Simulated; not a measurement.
Reactions of CH3BrSi (`C[Si]Br`).

Program: an electronic-structure code. Geometries: PBE0-D4/def2-TZVP. ΔE: electronic, gas phase. CCSD(T)/CBS is the MP2 limit (def2-TZVPP, def2-QZVPP) plus CCSD(T) − MP2 in def2-TZVPP, frozen cores. This one scheme is used for every species. DFT in def2-TZVPP. For Br outer-core shells are correlated without core-valence functions, which leaves a few kJ/mol of doubt a bond. Scalar relativity is left out up to krypton. One conformer a species, not always the lowest.

```tsv
reaction	ωB97M-V (kJ/mol)
`C[Si]Br` + NH₃ → `N[Si]Br` + CH₄	-129
`C[Si]Br` + CH₃OH → `CO[Si]C` + HBr	-1
`C[Si]Br` + HCl → `Cl[Si]Br` + CH₄	-143
`C[Si]Br` + H₂ → `C[SiH]` + HBr	128
`C[Si]Br` + CH₃SH → `C[Si]SC` + HBr	17
`C[Si]Br` + CH₄ → `C[Si]C` + HBr	151
`C[Si]Br` + dimethylamine → `CN(C)[Si]Br` + CH₄	-136
`C[Si]Br` + HBr → `CBr` + `[SiH]Br`	70
`C[Si]Br` + `O[SiH2][SiH3]` → `CO[SiH2][SiH3]` + `[SiH]Br`	104
```

**Question.** Give the CCSD(T)/CBS values in the same order. (Best estimate.)

**Answer.** Computed: -125, 1, -139, 128, 14, 150, -139, 69, 106 kJ/mol.

Largest T1 diagnostic: 0.014, for `CO[Si]C`.

Wall-clock times of runs on species here: PBE0-D4/def2-TZVP vibrational analysis (19 runs), 0.15 s to 3.2 min each. They ran on 2 to 4 threads of various AMD EPYC, Arm Neoverse and Intel Xeon processors (where recorded). Some shared hosts; development build.
